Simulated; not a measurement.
The structure below was handed to an optimiser as a first guess. H8O2Si3 (intended: SMILES O[SiH2][SiH2][SiH2]O), force-field geometry of the drawing.

```xyz
13

O     -2.9384     0.5273     1.0461
Si    -1.5856     0.7201     0.0081
Si     0.0148    -0.7237     0.5892
Si     1.7648    -0.4521    -0.7701
O      2.3316     1.1639    -0.6577
H     -3.2783    -0.3814     0.8476
H     -1.0668     2.0907     0.1263
H     -1.9891     0.4671    -1.3832
H     -0.4947    -2.0976     0.4698
H      0.4270    -0.4656     1.9767
H      1.3501    -0.7289    -2.1532
H      2.8372    -1.3803    -0.3820
H      2.6274     1.2604     0.2824
```
Charge 0, spin multiplicity 1.

**Question.** Describe the outcome of relaxing it with PBE/def2-TZVP, restricted.

**Answer.** After 8 energy evaluations the energy has fallen by 8.94 kcal/mol and the intended bonds are there. The end point (C1): minimum.

Final geometry:
```xyz
13

O     -3.1003     0.5530     0.9902
Si    -1.7445     0.7304     0.0247
Si     0.0114    -0.7353     0.5979
Si     1.9129    -0.4743    -0.7776
O      2.5415     1.0752    -0.7124
H     -3.4867    -0.3356     1.0207
H     -1.3235     2.1498     0.2181
H     -2.0743     0.5203    -1.4261
H     -0.4645    -2.1568     0.4732
H      0.4063    -0.5288     2.0332
H      1.5527    -0.6822    -2.2121
H      2.9416    -1.4992    -0.3908
H      2.8274     1.3834     0.1610
```

Another start of this set ends 3.39 kcal/mol lower at this level (same bonds; that end against this one: sorted bond angles differing by up to 9°; O–Si–Si–Si torsions 30/42° against 59/180°; C1). Bonds are judged by distance (1.2 times the sum of covalent radii, 1.32 for bridging hydrogen, 1.5 where pieces are held stiffly; atoms across a flat four-ring of two O, N, S or halogen bridges, and doubly bridged s-block atoms, are not joined).
